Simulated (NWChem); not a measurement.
```csv
,SMILES,formula,geometry optimised at
A,[SiH3][Si]F,"Si2H3F, singlet",PBE-D3(BJ)/def2-SVP
B,C=C=CF,C3H3F,PBE-D3(BJ)/def2-SVP
C,FB,BH2F,B3LYP/6-31G* (spherical d)
D,[NH2][Nb](=[O])([Cl])[Cl],NbNH2OCl2,PBE0/def2-SVP
```

Question: Rank by dipole moment, lowest first, as NWChem gives it at M05-2X/def2-SVP; def2 core potentials past Kr. Flexible species stand in one conformer each, which need not be the lowest.

Answer: C (0.78 D), A (1.15 D), B (1.84 D), D (3.75 D)
